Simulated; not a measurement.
C₆H₂₁In₃O₃⁺, that is (Me2In-mu-OH)3 with one electron fewer. The state is a doublet with charge 1. Geometry PBE0-D4/def2-SVP.

```xyz
33

In    0.852   -0.442   -1.939
C     1.487   -0.994   -3.907
C     3.052    0.323   -0.826
O     0.405   -1.757   -0.415
In   -0.751   -1.743    1.581
C    -2.206   -3.262    1.165
C     0.799   -1.174    2.943
O    -1.729    0.076    0.949
In   -1.087    2.086    0.500
C    -2.824    3.059   -0.289
C     0.697    2.379    1.649
O    -0.161    1.278   -1.437
H     0.613   -1.386   -4.447
H     1.881   -0.106   -4.419
H     2.263   -1.766   -3.831
H     3.255   -0.605   -0.284
H     3.660    0.556   -1.705
H     2.567    1.144   -0.289
H     0.697   -2.656   -0.614
H    -2.767   -3.011    0.253
H    -2.914   -3.346    2.003
H    -1.726   -4.241    1.028
H     1.708   -0.890    2.393
H     1.045   -2.006    3.617
H     0.469   -0.318    3.549
H    -2.629   -0.092    0.646
H    -3.427    2.346   -0.869
H    -3.439    3.455    0.532
H    -2.543    3.899   -0.940
H     0.448    2.766    2.647
H     1.354    3.111    1.156
H     1.235    1.430    1.777
H    -0.285    1.885   -2.178
```

In the def2 sets In takes a core potential; there is no spin–orbit coupling.

**Question.** Estimate the α-spin orbital energies around the gap (eV) with PBE-D4/def2-SVP, PBE0-D4/def2-SVP.

**Answer.** 
```json
{"orbital": "HOMO−5", "PBE-D4/def2-SVP": "-10.60", "PBE0-D4/def2-SVP": "-12.05"}
{"orbital": "HOMO−4", "PBE-D4/def2-SVP": "-10.19", "PBE0-D4/def2-SVP": "-11.70"}
{"orbital": "HOMO−3", "PBE-D4/def2-SVP": "-10.06", "PBE0-D4/def2-SVP": "-11.63"}
{"orbital": "HOMO−2", "PBE-D4/def2-SVP": "-9.90", "PBE0-D4/def2-SVP": "-11.17"}
{"orbital": "HOMO−1", "PBE-D4/def2-SVP": "-9.24", "PBE0-D4/def2-SVP": "-10.39"}
{"orbital": "HOMO", "PBE-D4/def2-SVP": "-9.15", "PBE0-D4/def2-SVP": "-10.26"}
{"orbital": "LUMO", "PBE-D4/def2-SVP": "-5.51", "PBE0-D4/def2-SVP": "-4.64"}
{"orbital": "LUMO+1", "PBE-D4/def2-SVP": "-4.19", "PBE0-D4/def2-SVP": "-3.40"}
{"orbital": "LUMO+2", "PBE-D4/def2-SVP": "-3.76", "PBE0-D4/def2-SVP": "-2.88"}
{"orbital": "LUMO+3", "PBE-D4/def2-SVP": "-3.59", "PBE0-D4/def2-SVP": "-2.87"}
{"orbital": "LUMO+4", "PBE-D4/def2-SVP": "-3.00", "PBE0-D4/def2-SVP": "-2.17"}
{"orbital": "LUMO+5", "PBE-D4/def2-SVP": "-2.96", "PBE0-D4/def2-SVP": "-2.10"}
{"orbital": "β HOMO", "PBE-D4/def2-SVP": "-9.14", "PBE0-D4/def2-SVP": "-10.26"}
{"orbital": "β LUMO", "PBE-D4/def2-SVP": "-8.57", "PBE0-D4/def2-SVP": "-7.66"}
```

Wall-clock times with 33 atoms in the input: PBE-D4/def2-SVP single point, 20 s; PBE0-D4/def2-SVP single point, 24 s. They ran on 4 threads of Arm Neoverse V2. Launch command: `dft run in.yaml --threads 4 --pin off --events-out ev --progress --plain --max-ram 6963MiB`. This isn't a like-for-like benchmark. The hosts were shared with other jobs. The program was a development build.
